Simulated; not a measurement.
Species: Rn48+. Configuration: [Kr] 4d2.

Calculated with a radial shooting solver on a logarithmic mesh with Libxc functionals: scalar-relativistic Kohn-Sham, SCAN, spin-polarised, spherical densities, finite nucleus; open shells are filled with parallel spins first (spin-orbit coupling, left out, can overturn this in heavy ions); meta-GGA in the generalised Kohn-Sham scheme; Fermi nuclear charge, rms radius 5.6915 fm.

Energy parts (eV):
part                       energy
total                  -596674.18
kinetic                 690084.53
electron-nucleus      -1398185.23
Hartree                 120198.78
exchange-correlation     -8772.25

Orbitals (lengths in bohr, moments of r in powers of bohr; <r^-3> diverges for s and p1/2; r(90%) holds 90 % of the orbital's charge):
orbital,occ.,eigenvalue (eV),<r^-3>,r(90%)
1s up,1,-101101.5,-,0.0277
1s down,1,-101101.4,-,0.0277
2s up,1,-20435.93,-,0.0984
2s down,1,-20433.36,-,0.0984
2p up,3,-17700.89,35900,0.0946
2p down,3,-17698.43,35910,0.0946
3s up,1,-6781.335,-,0.236
3s down,1,-6779.770,-,0.236
3p up,3,-5999.082,8765,0.244
3p down,3,-5997.208,8767,0.243
3d up,5,-5269.299,1030,0.228
3d down,5,-5266.458,1030,0.228
4s up,1,-3135.523,-,0.460
4s down,1,-3125.057,-,0.460
4p up,3,-2846.482,2875,0.482
4p down,3,-2836.284,2871,0.482
4d up,2,-2554.728,333.3,0.487

The highest occupied level is 4d up at -2554.7 eV. The spin density at the nucleus is -16.80 e/bohr^3 (1s -8.18, 2s -26.03, 3s 1.96, 4s 15.45). For comparison, the ionisation energy in NIST's Atomic Spectra Database is 2606 eV (theoretical). In exact Kohn-Sham theory the highest level is minus the ionisation energy, but local and semilocal functionals leave it too shallow, through self-interaction and a potential that decays too fast; potentials with the right tail come closer. The electron density at the nucleus is 4.095e+06 e/bohr^3 (large components only). The density falls to 0.001 e/bohr^3 at r = 0.90 bohr. Spin moment in Bohr magnetons: 2.

Empty levels of this run are not shown, since the potential may be unsettled where no density lies.

Timing: the calculation behind this needed 0.19 s (wall time) on one thread (processor not recorded).
